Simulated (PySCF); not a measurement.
One of the candidates below gave these computed data.

All candidates are C2H13NSi3.

- Rotational structure: rotational constants A, B, C: 2.259, 1.362, 0.886 GHz [GFN2-xTB]
- 1H NMR: chemical shifts (computed TMS as zero) by class: 4.98 (4 H), 4.70 (3 H), 0.46 (6 H) ppm [GIAO PBE0/pcSseg-1]
- NMR, other nuclei: isotropic shieldings of nuclei other than C and H, by class: 282 (1 N), 379 (2 Si), 404 (1 Si) ppm [GIAO PBE0/pcSseg-1]
- Triplet: lowest triplet excitation (Tamm–Dancoff): 6.17 eV [TDA wB97X-D/def2-SVPD]
- UV, first state: lowest singlet excitation: 6.40 eV (194 nm, f = 0.000) [TDDFT wB97X-D/def2-SVPD]
- 13C NMR: chemical shifts (computed TMS as zero) by class: -5.3 (2 C) ppm [GIAO PBE0/pcSseg-1]

Gas-phase values; electronic properties from PySCF, density fitting. Levels stand in brackets. One conformer (not necessarily the lowest) at the GFN2-xTB geometry, without solvent, vibrations or thermal averaging. NMR values are class means; diastereotopic atoms form classes of their own.

Task: Which candidate is it?
A. `CN(C)[SiH2][SiH2][SiH3]`
B. `C[SiH2]N([SiH3])[SiH2]C`
C. `[SiH3]NCC([SiH3])[SiH3]`
D. `C[Si@@](N)([SiH3])C[SiH3]`
E. `CC[SiH2]N([SiH3])[SiH3]`

Result: B. It is `C[SiH2]N([SiH3])[SiH2]C`. Numbering: `[CH3:1][SiH2:2][N:3]([SiH3:4])[SiH2:5][CH3:6]`. Its formula, C2H13NSi3, gives 0 degrees of unsaturation, so no ring and no π bond. 2 carbons fall into 1 class: Si-methyl carbon [C1/C6] (-5.3 ppm, 2 C). Hydrogen classes from least to most shielded: 4 H on 2 SiH2 silicons, Si2/Si5 (4.98 ppm), 3 H on an SiH3 silicon, Si4 (4.70 ppm), 6 H on 2 Si-methyl carbons, C1/C6 (0.46 ppm, a mean of values up to 0.6 ppm apart in this geometry). The other shieldings belong to: 282 ppm, nitrogen bridging silicon atoms [N3]; 379 ppm, SiH2 silicon [Si2/Si5]; 404 ppm, SiH3 silicon [Si4]. By its constants the optimised geometry is an asymmetric top.

The others, at the same levels:
- `CN(C)[SiH2][SiH2][SiH3]` fails: its computed 13C shifts are 42.9 (2 C) ppm, 1H shifts are 5.11 (2 H), 3.63 (3 H), 3.25 (2 H), 2.57 (6 H) ppm and lowest singlet excitation is 4.95 eV (251 nm, f = 0.018) (against 6.40 eV).
- `C[Si@@](N)([SiH3])C[SiH3]` fails: it has 2 carbon classes against 1; its computed 13C shifts are 2.1 (1 C), -1.2 (1 C) ppm, 1H shifts are 3.92 (3 H), 3.23 (3 H), 0.27 (3 H), 0.17 (1 H), 0.08 (2 H), 0.08 (1 H) ppm and lowest singlet excitation is 6.18 eV (201 nm, f = 0.036) (against 6.40 eV).
- `[SiH3]NCC([SiH3])[SiH3]` fails: it has 2 carbon classes against 1; its computed 13C shifts are 48.9 (1 C), 10.7 (1 C) ppm, 1H shifts are 4.63 (3 H), 3.91 (6 H), 3.04 (2 H), 0.44 (1 H), -0.47 (1 H) ppm and rotational constant A is 2.873 GHz (against 2.259 GHz).
- `CC[SiH2]N([SiH3])[SiH3]` fails: it has 2 carbon classes against 1; its computed 13C shifts are 9.3 (1 C), 8.1 (1 C) ppm, 1H shifts are 4.84 (2 H), 4.78 (6 H), 1.16 (3 H), 0.88 (2 H) ppm and smallest rotational constant is 0.974 GHz (against 0.886 GHz).

Each candidate is one conformer, not necessarily the lowest. The conformers computed, where there is a choice (atom-mapped SMILES and torsion angles):
- `[CH3:1][SiH2:2][N:3]([SiH3:4])[SiH2:5][CH3:6]`: C1–Si2–N3–Si4 -173°, Si2–N3–Si5–C6 177°
- `[CH3:1][N:2]([CH3:3])[SiH2:4][SiH2:5][SiH3:6]`: C1–N2–Si4–Si5 -74°, N2–Si4–Si5–Si6 18°
- `[CH3:1][Si@@:2]([NH2:3])([SiH3:4])[CH2:5][SiH3:6]`: C1–Si2–C5–Si6 -61°, H–N3–Si2–C1 -170°, H–N3–Si2–C1 52°
- `[SiH3:1][NH:2][CH2:3][CH:4]([SiH3:5])[SiH3:6]`: Si1–N2–C3–C4 151°, N2–C3–C4–Si5 -177°
- `[CH3:1][CH2:2][SiH2:3][N:4]([SiH3:5])[SiH3:6]`: C1–C2–Si3–N4 -55°, C2–Si3–N4–Si5 -51°

Cost: 10 timed runs behind this (inputs of 19 atoms) needed 27 s to 3.3 min of wall time each (median 86 s), on one thread of various Arm Neoverse and Intel Xeon processors (where recorded). Of these: PBE0/pcSseg-1 NMR shielding (5 runs), 27 s to 1.9 min each; TDDFT wB97X-D/def2-SVPD (4 runs), 98 s to 3.3 min each. Each time covers all that its run computed. Some hosts were shared, so the times are rough.
